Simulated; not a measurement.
Po52+, 32 electrons, occupied as [Ar] 3d10 4s2 4p2 (the NIST ground configuration).

All-electron calculation, non-relativistic Kohn-Sham, LDA (Slater exchange, Perdew-Wang correlation), spin-unpolarised, spherical densities, point nucleus; relativity is left out, which matters for an element this heavy. Program: a radial shooting solver on a logarithmic mesh with Libxc functionals.

Energy parts (hartree):
| part | energy |
|---|---|
| total | -18632.4280 |
| kinetic | 18629.2393 |
| electron-nucleus | -40411.6378 |
| Hartree | 3405.6149 |
| exchange-correlation | -255.6444 |

Orbitals (lengths in bohr, moments of r in powers of bohr; <r^-3> diverges for s and p1/2):
orbital  occ.  eigenvalue (hartree)  <r^-3>
1s          2             -3155.282       -
2s          2             -620.1078       -
2p          6             -602.0101   21220
3s          2             -222.0825       -
3p          6             -213.7110    4919
3d         10             -198.3957   884.9
4s          2             -111.2989       -
4p          2             -107.5693    1708
4d          0             -101.0566   298.7
5s          0             -66.81556       -

The highest occupied level is 4p at -2927.1 eV. For comparison, the ionisation energy in NIST's Atomic Spectra Database is 3194 eV (theoretical). In exact Kohn-Sham theory the highest level is minus the ionisation energy; the functional's error, spin-orbit coupling or QED terms that a run lacks, the filling of open shells and the uncertainty of a tabulated value can all part the two. Summed over all electrons, <r^2> = 1.180 bohr^2, which gives a Langevin (diamagnetic) susceptibility term of -0.934 x 10^-6 cm^3/mol.

Beside tabulated values, note that spin-unpolarised runs miss the spin-polarisation part of the exchange energy of open shells.

Run time: the calculation behind this took 0.07 s on one thread (processor not recorded).
